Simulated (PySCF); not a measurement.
## Finite-field polarisability of S- (sulfur, charge -1)

[Ne] 3s2 3p5, 2P determinant. Computed with PySCF 2.14 in dyall-acv3z, with the spin-free X2C one-electron Hamiltonian (Gaussian nucleus). Frozen: [Ne]. Energy changes in a uniform field (μhartree):

| axis | F (au) | HF | MP2 | CCSD | CCSD(T) |
| --- | --- | --- | --- | --- | --- |
| x | 0.0025 | -99.184 | -107.153 | -106.999 | -109.141 |
| x | 0.005 | -396.890 | -428.832 | -428.241 | -436.833 |
| y | 0.0021 | -99.792 | -110.887 | -109.377 | -113.130 |
| y | 0.0042 | -399.553 | -444.010 | -437.995 | -453.046 |

By symmetry the remaining axis equals y.

Q: Derive α along x at CCSD(T) from the two fields.

A: With ΔE = −αF²/2 − γF⁴/24, α = −(16 ΔE(F) − ΔE(2F))/(6F²) = 34.92 bohr³.

Q: And the mean polarisability at each level?

A: The components xx, yy, zz at CCSD(T) are 34.92, 51.29, 51.29, the third axis being equal by symmetry to one of the two computed. Means: HF 40.74, MP2 44.94, CCSD 44.47, CCSD(T) 45.83 bohr³.

The polarisability of an anion needs two sets of diffuse s and p functions; this basis lacks them, so these values show the method and not the converged property.
